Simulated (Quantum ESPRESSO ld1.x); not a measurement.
Np XXXIV, configuration [Kr] 4d10 4f14. Calculated with ld1.x of Quantum ESPRESSO 7.5: Dirac Kohn-Sham, LDA (Slater exchange, Perdew-Zunger correlation), spin-unpolarised, spherical densities, point nucleus.

Unscreened Slater integrals over Kohn-Sham orbitals (hartree). Large and small components are both included.

integral           value
F0(4f7/2,4f7/2)   2.7133
F2(4f7/2,4f7/2)   1.4199
F4(4f7/2,4f7/2)  0.92191
F6(4f7/2,4f7/2)  0.67294
F0(4f7/2,4f5/2)   2.7320
F2(4f7/2,4f5/2)   1.4271
F4(4f7/2,4f5/2)  0.92605
G2(4f7/2,4f5/2)   1.4131
G4(4f7/2,4f5/2)  0.91734
G6(4f7/2,4f5/2)  0.66956
F0(4f7/2,4d5/2)   2.6252
F2(4f7/2,4d5/2)   1.3084
F4(4f7/2,4d5/2)  0.84890
G1(4f7/2,4d5/2)   1.3975
G3(4f7/2,4d5/2)  0.94277
G5(4f7/2,4d5/2)  0.68612
F0(4f7/2,4d3/2)   2.6665
F2(4f7/2,4d3/2)   1.3348
G3(4f7/2,4d3/2)  0.96894
G5(4f7/2,4d3/2)  0.70312
F0(4f7/2,4p3/2)   2.6373
F2(4f7/2,4p3/2)   1.3279
G2(4f7/2,4p3/2)   1.0801
G4(4f7/2,4p3/2)  0.78191
F0(4f5/2,4f5/2)   2.7511
F2(4f5/2,4f5/2)   1.4350
F4(4f5/2,4f5/2)  0.93072
F0(4f5/2,4d5/2)   2.6416
F2(4f5/2,4d5/2)   1.3095
F4(4f5/2,4d5/2)  0.84743
G1(4f5/2,4d5/2)   1.3840
G3(4f5/2,4d5/2)  0.93430
G5(4f5/2,4d5/2)  0.68008
F0(4f5/2,4d3/2)   2.6838
F2(4f5/2,4d3/2)   1.3370
G1(4f5/2,4d3/2)   1.4488
G3(4f5/2,4d3/2)  0.97147
F0(4f5/2,4p3/2)   2.6536
F2(4f5/2,4p3/2)   1.3289
G2(4f5/2,4p3/2)   1.0709
G4(4f5/2,4p3/2)  0.77602
F0(4d5/2,4d5/2)   2.5832
F2(4d5/2,4d5/2)   1.3170
F4(4d5/2,4d5/2)  0.89115
F0(4d5/2,4d3/2)   2.6205
F2(4d5/2,4d3/2)   1.3316
G2(4d5/2,4d3/2)   1.3216
G4(4d5/2,4d3/2)  0.89458
F0(4d5/2,4p3/2)   2.5930
F2(4d5/2,4p3/2)   1.3291
G1(4d5/2,4p3/2)   1.6576
G3(4d5/2,4p3/2)   1.0559
F0(4d3/2,4d3/2)   2.6602
F2(4d3/2,4d3/2)   1.3502
F0(4d3/2,4p3/2)   2.6303
F2(4d3/2,4p3/2)   1.3422
G1(4d3/2,4p3/2)   1.6499
G3(4d3/2,4p3/2)   1.0549
F0(4p3/2,4p3/2)   2.6091
F2(4p3/2,4p3/2)   1.3576

Cost: the calculation behind this needed 0.98 s (wall time) on one thread (processor not recorded).
